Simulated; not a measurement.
A set of 12 reactions (redistribution), with CCSD(T)/CBS values in kJ/mol:

```json
{"reaction": "`O[Si](O)(F)[SiH3]` + `[SiH3][AsH2]` → `O[SiH](F)[SiH3]` + `O[AsH][SiH3]`", "ΔE": "167.2"}
{"reaction": "`NB[SiH2][SeH]` + `[SiH3]C[Se][SiH3]` → `NB[Se][SiH3]` + `[SiH3]C[SiH2][SeH]`", "ΔE": "-132.4"}
{"reaction": "`C[O][SnH2][F]` + `CC1(O)[SiH2][Se]1` → `C[O][SnH2][OH]` + `CC1(F)[SiH2][Se]1`", "ΔE": "51.2"}
{"reaction": "`O[SiH](F)[Si](O)(O)O` + `O[SiH](O)O[SiH](O)Cl` → `O[SiH](O)O[SiH](O)F` + `O[SiH](Cl)[Si](O)(O)O`", "ΔE": "-11.1"}
{"reaction": "`CO[SiH](Br)OC` + `[NH]=[W](=[NH])([NH2])[OH]` → `CO[SiH](N)Br` + `C[O][W](=[NH])(=[NH])[OH]`", "ΔE": "13.6"}
{"reaction": "`[OH][Sn][OH]` + `CC1=CC(C)=[O+][B-](O)(F)O1` → `CC1=CC(C)=[O+][Sn-]([OH])[O]1` + `OB(O)F`", "ΔE": "-72.9"}
{"reaction": "`[NH2][Ga]([F])[GeH3]` + `BOCN` → `BO[CH2][GeH3]` + `[NH2][Ga]([NH2])[F]`", "ΔE": "-3.2"}
{"reaction": "`B[SiH2][InH2]` + `C[N](C)[GeH3]` → `C[N]([GeH3])[InH2]` + `B[SiH2]C`", "ΔE": "-45.2"}
{"reaction": "`O=C=[N][Hf]([OH])([OH])[F]` + `CC[N](C)[GaH][CH3]` → `CC[N](C)[Hf]([OH])([OH])[F]` + `[CH3][GaH][N]=C=O`", "ΔE": "36.4"}
{"reaction": "`[BH2][GeH2][Br]` + `FC1=C[SiH2]O1` → `BC1=C[SiH2]O1` + `[F][GeH2][Br]`", "ΔE": "-136.7"}
{"reaction": "`F[SiH2]OP` + `F[CH]([SiH3])[SnH3]` → `F[SiH2][CH](F)[SnH3]` + `[SiH3]OP`", "ΔE": "22.7"}
{"reaction": "`CN[SiH2]F` + `C=C[SiH](F)[GeH3]` → `C=C[SiH](F)[SiH2]F` + `C[NH][GeH3]`", "ΔE": "107.2"}
```

Isolated molecules relaxed with PBE0-D4/def2-TZVP; ΔE leaves out vibrations. CBS: MP2 limit from def2 TZ/QZ plus the TZ coupled-cluster correction, frozen cores. DFT in def2-TZVPP. B3LYP here is the variant with VWN-RPA as its local correlation; programs differ in this. def2 core potentials past Kr. For As, Br, Ga, Ge, Hf, In, Se, Sn, W outer-core shells are correlated without core-valence functions, which leaves a few kJ/mol of doubt a bond. Scalar relativity is left out up to krypton. One conformer a species, not always the lowest.

(1) Give the mean, mean absolute and largest difference (level minus CCSD(T)/CBS, kJ/mol) for: PBE-D4, PBE0-D4, ωB97X-V, B2PLYP, PBE0, B3LYP, HF/def2-TZVPP, SCS-MP2/def2-TZVPP, CCSD/def2-TZVPP, HF/def2-QZVPP, MP2/def2-QZVPP, SCS-MP2/def2-QZVPP, HF/CBS(def2), CCSD/CBS(def2). (An estimate is asked.)

The largest T1 diagnostic in the set is 0.020, for `[NH]=[W](=[NH])([NH2])[OH]` (customary mark 0.02).

CCSD(T)/CBS is a level of theory with its own doubt, and the functionals carry their triple-zeta basis error, so these figures describe this set and don't rank the functionals.

Answers

(1) Computed: 
| level | mean | mean absolute | largest |
| --- | --- | --- | --- |
| PBE-D4 | 5.4 | 10.2 | 35.2 |
| PBE0-D4 | 4.6 | 7.1 | 26.6 |
| ωB97X-V | 0.3 | 4.3 | 10.8 |
| B2PLYP | -0.3 | 2.4 | 7.2 |
| PBE0 | 4.8 | 7.8 | 26.1 |
| B3LYP | 1.2 | 4.7 | 15.5 |
| HF/def2-TZVPP | -5.3 | 6.5 | -39.2 |
| SCS-MP2/def2-TZVPP | -2.9 | 2.9 | -7.1 |
| CCSD/def2-TZVPP | -0.4 | 1.9 | 4.2 |
| HF/def2-QZVPP | -5.6 | 6.6 | -40.4 |
| MP2/def2-QZVPP | -1.4 | 3.0 | -8.5 |
| SCS-MP2/def2-QZVPP | -3.3 | 3.6 | -10.3 |
| HF/CBS(def2) | -5.6 | 6.7 | -40.6 |
| CCSD/CBS(def2) | -0.6 | 1.4 | -6.6 |

Wall-clock times of runs on species here (5 to 18 atoms): PBE-D4/def2-TZVPP single point (48 runs), 1.1 to 15 s each on 2 to 4 threads, plus one NVIDIA H100 GPU for 12 of the runs; PBE0-D4/def2-TZVPP single point (48 runs), 1.2 to 18 s each on 2 to 4 threads, plus one NVIDIA H100 GPU for 12 of the runs; MP2/def2-QZVPP single point (47 runs), 2.8 to 41 s each on 2 to 4 threads, plus one NVIDIA H100 GPU for 15 of the runs; PBE0-D4/def2-TZVP relaxation (48 runs), 5.5 s to 7.6 min each on 2 to 4 threads, plus one NVIDIA H100 GPU for 16 of the runs; PBE0-D4/def2-TZVP vibrational analysis (28 runs), 34 s to 6.5 min each on 2 to 4 threads, plus one NVIDIA H100 GPU for 2 of the runs; CCSD(T)/def2-QZVPP single point, 2.6 min on one NVIDIA H100 GPU, with 2 threads. They ran on various AMD EPYC, Arm Neoverse and Intel Xeon processors (where recorded). Some hosts and some GPUs were shared, so the times are rough. The program was a development build.
